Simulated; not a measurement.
`COC(O)[SeH]` + `C=CCl` → `C=C(Cl)[SeH]` + `COCO`  (formal exchange of groups at the Se–C bond)

Isolated molecules relaxed with PBE0-D4/def2-TZVP; ΔE leaves out vibrations. CBS: MP2 limit from def2 TZ/QZ plus the TZ coupled-cluster correction, frozen cores. This one scheme is used for every species. DFT in def2-TZVPP. For Se outer-core shells are correlated without core-valence functions, which leaves a few kJ/mol of doubt a bond. Scalar relativity is left out up to krypton. One conformer a species, not always the lowest.

```json
{"level": "r2SCAN-D4", "ΔE (kJ/mol)": "-3.0"}
{"level": "SCS-MP2/def2-QZVPP", "ΔE (kJ/mol)": "-10.2"}
```

Problem. What does CCSD(T)/CBS give? (An estimate is asked.)

Solution. The program gave: -5.8 kJ/mol. The listed levels differ from it by 2.8, -4.4 kJ/mol.

Largest T1 diagnostic among the species: 0.011.

CCSD(T)/CBS has its own doubt, a few kJ/mol and more with outer-core shells, so smaller differences from it don't rank the levels.

Wall-clock times of runs on species here: PBE0-D4/def2-TZVP vibrational analysis (3 runs), 15 s to 2.9 min each. They ran on 2 to 4 threads of various Arm Neoverse and Intel Xeon processors. Shared hosts; development build.
